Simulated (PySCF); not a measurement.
# Substituent effects on chemical shifts

Parent skeleton `[CH3:1][SiH:2]([Cl:3])[CH2:4][C:5]#[N:6]`; one hydrogen on atom 1 is replaced by X. Hydrogens on one atom are averaged.

Theoretical values (PySCF): geometry from GFN2-xTB, PBE0/pcSseg-1 with gauge-including orbitals. A single conformation, averaged over atoms made equivalent by symmetry, fast rotation or ring inversion, no solvent, relativity neglected.

Chemical shifts δ = σref − σ; TMS for 13C (σ = 186.93 ppm) and 29Si (σ = 349.16 ppm) and 1H (σ = 31.72 ppm); 35Cl (σ = 949.78 ppm) vs HCl; 15N (σ = 267.73 ppm) against NH3, all at this level.

Problem. Order these by the shift of H(C4), most shielded first.
A. X = CH2SiH3
B. X = CH2CN
C. X = CH=NMe
D. X = CN

Solution. A (1.72 ppm), C (1.89 ppm), D (2.16 ppm), B (2.54 ppm).

Problem. Order these by the shift of Cl3, most shielded first.
A. X = CH2SiH3
B. X = vinyl
C. X = Cl
D. X = N(SiH3)2
E. X = CH2CN
F. X = CN

Solution. A (-37.5 ppm), E (-33.3 ppm), C (-29.8 ppm), B (-26.3 ppm), D (-24.0 ppm), F (-14.6 ppm).

Problem. Order these by the shift of H(Si2), most shielded first.
A. X = CH2CN
B. X = CH=NMe
C. X = CH2SiH3
D. X = N(SiH3)2

Solution. C (5.12 ppm), A (5.32 ppm), B (5.46 ppm), D (5.76 ppm).

Experimental scales use liquid or dissolved standards, which lie at an offset from isolated NH3 (liquid NH3: subtract about 20 ppm). Unscaled 15N shifts of sp2 nitrogen come out 20 to 40 ppm too high even then.

Time and hardware: 7 timed runs behind this (PBE0/pcSseg-1 NMR shielding; inputs of 12 to 20 atoms) needed 35 s to 2.1 min of wall time each (median 59 s), on one thread of various Arm Neoverse and Intel Xeon processors. The hosts were shared with other jobs.
